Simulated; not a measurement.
Reactions of BFH4OSSi (`OB(F)[SiH2]S`).

Computed with an electronic-structure code on PBE0-D4/def2-TZVP structures; ΔE is electronic, products minus reactants. CCSD(T)/CBS adds triple-zeta CCSD(T) − MP2 to the extrapolated MP2 energy (def2 sets, frozen cores). This one scheme is used for every species. Double bonds are as drawn, so ΔE can hold a change between cis and trans. DFT in def2-TZVPP. Elements past krypton have def2 core potentials. For Br, Cd, Ge, Se outer-core shells are correlated without core-valence functions, which leaves a few kJ/mol of doubt a bond. Scalar relativity is left out up to krypton. Each species was taken in one conformer, which may not be the lowest.

```tsv
reaction	ωB97M-V (eV)	CCSD(T)/CBS(def2) (eV)
`OB(F)[SiH2]S` + `C[O][GeH2][OH]` → `[OH][GeH2][SiH2]S` + `COB(O)F`	-1.32	-1.30
`OB(F)[SiH2]S` + H₂O → `OB(O)F` + `[SiH3]S`	-1.54	-1.48
`OB(F)[SiH2]S` + HBr → `OB(F)Br` + `[SiH3]S`	-0.95	-0.94
`OB(F)[SiH2]S` + H₂Se → `S[SiH2][SeH]` + `OBF`	-0.90	-0.93
`OB(F)[SiH2]S` + `C/N=C\F` → `OB(F)F` + `C/N=C\[SiH2]S`	-1.82	-1.90
`OB(F)[SiH2]S` + `C=CCF` → `C=C[SiH2]S` + `OB(F)CF`	-0.58	-0.56
`OB(F)[SiH2]S` + `C[O][Cd][F]` → `CO[SiH2]B(O)F` + `[F][Cd][SH]`	-1.44	-1.42
`OB(F)[SiH2]S` + `F[SiH2][NH][AlH2]` → `OB(F)[NH][AlH2]` + `F[SiH2][SiH2]S`	-0.33	-0.33
`OB(F)[SiH2]S` + `OC1=CC1` → `OB(O)F` + `S[SiH2]C1=CC1`	-2.46	-2.53
`OB(F)[SiH2]S` + `[SiH3][SiH2]S` → `OB(F)[SiH2][SiH3]` + `S[SiH2]S`	-0.10	-0.10
```

Largest T1 diagnostic: 0.018, for `C[O][Cd][F]`.

Wall times of runs on species here (2 to 12 atoms): PBE0-D4/def2-TZVPP single point (29 runs), 0.2 to 7 s each; wB97M-V/def2-TZVPP single point (29 runs), 0.55 to 18 s each; PBE0-D4/def2-TZVP relaxation (29 runs), 0.8 s to 2.4 min each; PBE0-D4/def2-TZVP vibrational analysis (23 runs), 0.8 s to 3.6 min each. They ran on 2 to 4 threads of various AMD EPYC, Arm Neoverse and Intel Xeon processors (where recorded). Some hosts were shared, and the program was a development build.
